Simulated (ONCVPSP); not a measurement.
## Cutoff test, Ac (Z = 89), ONCV

```
Element                 : Ac
Generator               : ONCVPSP 4.0.1
Type                    : optimised norm-conserving Vanderbilt (ONCV)
Functional              : PBEsol
Relativity              : non-relativistic
Frozen core             : [Xe] 4f14 5d10
Valence charge          : 11
Reference configuration : 6s2 6p6 6d1 7s1.5 7p0.5
Partial waves           : 6s+7s: rc 3.05 bohr, ncon 4, nbas 7, qcut 4.5 1/bohr, 3 projectors, debl 0.4 Ha; 6p+7p: rc 3.50 bohr, ncon 4, nbas 8, qcut 3.8 1/bohr, 2 projectors; 6d: rc 4.00 bohr, ncon 4, nbas 9, qcut 3.6 1/bohr, 2 projectors, debl 0.5 Ha; f scattering state at 0.06 Ha: rc 3.90 bohr, ncon 4, nbas 7, qcut 3.1 1/bohr, 2 projectors, debl 0.6 Ha
Local potential         : polynomial inside 2.15 bohr (lpopt 5, dvloc0 -1 Ha)
Core correction         : Teter function, fcfact 5, rcfact 1.1
```

In the f channel the program set the typed energies aside and used -0.220, 0.380 Ha.

**Question.** For each optimised wave give the share of its norm inside rc, the residual kinetic energy above qcut (Ha) and the cutoffs (Ha) for errors of 10, 1, 0.1 and 0.01 mHa per electron.

**Answer.**

```json
{"wave": "6s", "norm inside rc": "0.972", "residual KE": "1.8e-07", "10 mHa": "4.2", "1 mHa": "6.1", "0.1 mHa": "7.3", "0.01 mHa": "8.5"}
{"wave": "7s", "norm inside rc": "0.104", "residual KE": "4.2e-07", "10 mHa": "3.3", "1 mHa": "5.8", "0.1 mHa": "7.4", "0.01 mHa": "8.7"}
{"wave": "s projector 3", "norm inside rc": "0.142", "residual KE": "1.3e-06", "10 mHa": "4.2", "1 mHa": "6.5", "0.1 mHa": "8.1", "0.01 mHa": "9.2"}
{"wave": "6p", "norm inside rc": "0.970", "residual KE": "2.1e-08", "10 mHa": "2.9", "1 mHa": "3.9", "0.1 mHa": "4.7", "0.01 mHa": "5.3"}
{"wave": "7p", "norm inside rc": "0.073", "residual KE": "7.6e-07", "10 mHa": "2.0", "1 mHa": "3.1", "0.1 mHa": "3.8", "0.01 mHa": "4.8"}
{"wave": "6d", "norm inside rc": "0.792", "residual KE": "3.9e-07", "10 mHa": "3.0", "1 mHa": "4.0", "0.1 mHa": "4.9", "0.01 mHa": "5.5"}
{"wave": "d projector 2", "norm inside rc": "0.131", "residual KE": "7.4e-07", "10 mHa": "2.8", "1 mHa": "4.0", "0.1 mHa": "4.9", "0.01 mHa": "5.7"}
{"wave": "f projector 1", "norm inside rc": "0.988", "residual KE": "2.4e-02", "10 mHa": "6.9", "1 mHa": "13.0", "0.1 mHa": "16.1", "0.01 mHa": "24.3"}
{"wave": "f projector 2", "norm inside rc": "0.209", "residual KE": "4.1e-02", "10 mHa": "6.9", "1 mHa": "15.7", "0.1 mHa": "18.4", "0.01 mHa": "22.6"}
```

The occupied waves need 6.1 Ha and 7.4 Ha for 1 and 0.1 mHa. The cutoffs count occupied waves only; projector 2 of the f channel, the hardest unoccupied one, needs 16 Ha at the loose tolerance. Note: no bound ghost flagged but for a GHOST(-) flag that falls on a real empty level of the atom; GHOST(+) flagged for s at 60.3 eV.

The ONCVPSP run behind this took 9 s on one thread (processor not recorded).
